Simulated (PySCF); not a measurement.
# Vertical ionisation energy: calculation against experiment

Energies: ωB97X-D3(BJ)/ma-def2-TZVP (PySCF, density fitting, integration grid level 2) on PBE0-D3(BJ)/def2-SVP structures. The prefix ma- adds one diffuse s and one diffuse p function on all atoms but H.

```
                                     molecule  computed / eV  measured / eV  difference
 N,N-dimethylthioformamide, CN(C)C=S (C3H7NS)           8.25           8.20        0.05
       1-aminopiperidine, NN1CCCCC1 (C5H12N2)           8.46           8.63       -0.17
                              C1CCNC1 (C4H9N)           8.98           8.77        0.21
     2,2-dimethylaziridine, CC1(C)CN1 (C4H9N)           9.32           9.29        0.03
                              C=C(C)P (C3H7P)           9.69           9.50        0.19
                                  CCN (C2H7N)           9.60           9.50        0.10
       diketocyclobutene, O=c1ccc1=O (C4H2O2)           9.94           9.79        0.15
trifluoroacetamide, NC(=O)C(F)(F)F (C2H2F3NO)          10.95          11.30       -0.35
                          F[Si](F)(F)F (F4Si)          15.95          16.45       -0.50
```

Measured values: NIST Chemistry WebBook, evaluated or the median of agreeing entries (photoelectron band maxima). Mean signed difference -0.03 eV, mean absolute 0.19 eV, over these rows.

`F[Si](F)(F)F` (F4Si): the gap is larger than usual, and may come from another state, site, conformer or species, from an onset or band maximum that doesn't mark the energy named, from the functional or basis, or from an outlying measurement.

Question: What do calculation and experiment give for vinyl bromide, `C=CBr` (C2H3Br)?

Answer: Computed 9.86 eV, measured 9.90 eV.

Time and hardware: 10 timed runs behind this (inputs of 5 to 19 atoms) needed 2.6 to 47 min of wall time each (median 11 min), on one thread of various Arm Neoverse and Intel Xeon processors. The hosts were shared, so the times are rough.
